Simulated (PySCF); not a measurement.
CH$_{2}$SH (mercaptomethyl radical), doublet, geometry from GFN2-xTB; PySCF with B3LYP/6-311G**.

This input is right and runs as meant.

The PySCF input:
```python
from pyscf import gto, scf, dft

mol = gto.Mole()
mol.atom = '''
    C     0.081337    1.122037   -0.125507
    S    -0.072916   -0.562038    0.133098
    H     0.801812   -0.957823   -0.794812
    H    -0.532767    1.739243    0.497872
    H     0.409589    1.478970   -1.079581
'''
mol.basis = '6-311g**'
mol.charge = 0
mol.spin = 1
mol.verbose = 5
mol.build()

mf = dft.UKS(mol)
mf.xc = 'b3lyp'
mf.kernel()
```

It converges to -438.07747 Eh.

Edit:
```diff
 mf = dft.UKS(mol)
-mf.xc = 'b3lyp'
+mf0 = mf
+mf = mf0.density_fit(auxbasis='def2-universal-jkfit')
+mf0.xc = 'b3lyp'
 mf.kernel()
```

Task: Predict the outcome of the edited job.

Result: xc was set on the first object after density_fit() had made a second one. The run ends without an error, but with the wrong result: -436.29959 Eh against -438.07747 Eh for the correct input (1115.6 kcal/mol). Signs: functional in use LDA,VWN in place of b3lyp.

Edit:
```diff
 mol.spin = 1
+mol.max_memory = 4
 mol.build()
```

Task: Predict the outcome of the edited job.

Result: max_memory was typed in GB, but PySCF reads MB. The program accepts it and gives the same energy as the correct input, -438.07747 Eh, so here the slip does no harm.

Edit:
```diff
 mol.atom = '''
-    C     0.081337    1.122037   -0.125507
-    S    -0.072916   -0.562038    0.133098
-    H     0.801812   -0.957823   -0.794812
-    H    -0.532767    1.739243    0.497872
-    H     0.409589    1.478970   -1.079581
+C     0.08133729    1.12203680   -0.12550724
+S    -0.07291609   -0.56203814    0.13309778
+H    -0.53276719    1.73924269    0.49787221
+H     0.40958879    1.47897019   -1.07958105
 '''
```

Task: Predict the outcome of the edited job.

Result: The line of atom 3 (H) was lost. The program stops before any SCF cycle: `RuntimeError: Electron number 24 and spin 1 are not consistent`.

Edit:
```diff
 mol.charge = 0
-mol.spin = 1
 mol.build()
```

Task: What does the program do after this edit?

Result: spin was left out for an open shell. The program stops before any SCF cycle: `RuntimeError: Electron number 25 and spin 0 are not consistent`.
